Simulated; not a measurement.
The same group exchange along the group Sc, Y.

Calculated with an electronic-structure code (gas phase, PBE0-D4/def2-TZVP geometries, no zero-point term in ΔE). CBS: MP2 limit from def2 TZ/QZ plus the TZ coupled-cluster correction, frozen cores. DFT in def2-TZVPP. Elements past krypton have def2 core potentials. For I, Sc, Y outer-core shells are correlated without core-valence functions, which leaves a few kJ/mol of doubt a bond. Scalar relativity is left out up to krypton.

```json
{"reaction": "`[CH3][Sc]([CH3])[F]` + `FI` → `[CH3][Sc]([F])[F]` + `CI`", "PBE-D4 (eV)": "-3.65", "CCSD(T)/CBS(def2) (eV)": "-3.73"}
{"reaction": "`[CH3][Y]([CH3])[F]` + `FI` → `[CH3][Y]([F])[F]` + `CI`", "PBE-D4 (eV)": "-3.64", "CCSD(T)/CBS(def2) (eV)": "-3.83"}
```

Largest T1 diagnostic: 0.016, for `[CH3][Sc]([F])[F]`.

Wall-clock times of runs on species here: CCSD(T)/def2-TZVPP single point (6 runs), 3.1 s to 1.8 min each. They ran on 2 to 4 threads of various AMD EPYC, Arm Neoverse and Intel Xeon processors (where recorded). Some shared hosts; development build.
